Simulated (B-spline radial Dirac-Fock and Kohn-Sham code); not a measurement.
Calculated with a B-spline atomic structure program, using ΔSCF Dirac-Fock with Breit, self-energy and vacuum polarisation, finite nucleus, configuration average. Correlation and solid-state effects are left out.

Q: An atom or ion in its tabulated ground configuration has these computed binding energies (the last is its least bound level). Which is it?

| level | binding energy (eV) |
| --- | --- |
| K | 46514.9 |
| L2 | 8312.6 |
| L3 | 7755.9 |
| M1 | 2862.2 |
| M2 | 2688.1 |
| M3 | 2569.1 |
| M5 | 2251.0 |

A: Pm³³⁺: Z = 61 with 28 electrons, [Ar] 3d10. The hydrogen-like estimate √(E/Ry) = 58.5 for the K level lies 2.5 below Z (screening lowers it, relativity raises it); the outermost level, at 2251.0 eV, fixes the charge.

Q: An atom or ion in its tabulated ground configuration has these computed binding energies (the last is its least bound level). Which is it?

```tsv
level	binding energy (eV)
1s	114317.9
2s	22832.5
2p3/2	18449.1
3s	7061.0
3p3/2	5862.0
4p1/2	2762.2
4f	1895.8
```

A: Pa⁴¹⁺: Z = 91 with 50 electrons, [Kr] 4d10 4f4. The hydrogen-like estimate √(E/Ry) = 91.7 for the K level lies 0.7 above Z (screening lowers it, relativity raises it); the outermost level, at 1895.8 eV, fixes the charge.
